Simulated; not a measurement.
Ga(F)(OMe)(NH2) (CH5FGaNO), SMILES [NH2][Ga]([F])[O]C.

Geometry optimised at B3LYP-D3(BJ)/def2-SVP. The structure was generated by enumeration; whether it is a known compound was not checked. Other conformers were not sampled.

Two levels are set side by side: PBE/def2-SVPD and CAM-B3LYP/def2-SVPD. Energy differences of separate SCF runs at the same geometry; the states with an electron removed or added have multiplicity 2 and 2. Differences are taken from unrounded values.

```
quantity                           CAM-B3LYP
---------------------------------  ---------
vertical ionisation energy (eV)        10.31
vertical singlet–triplet gap (eV)       5.34
```

### Question
What does PBE give, and how far is it from CAM-B3LYP? (Estimate from the structure and the level; the computed values follow.)

### Answer

| quantity | PBE | PBE minus CAM-B3LYP |
|---|---|---|
| vertical ionisation energy (eV) | 9.54 | -0.77 |
| vertical singlet–triplet gap (eV) | 4.55 | -0.79 |
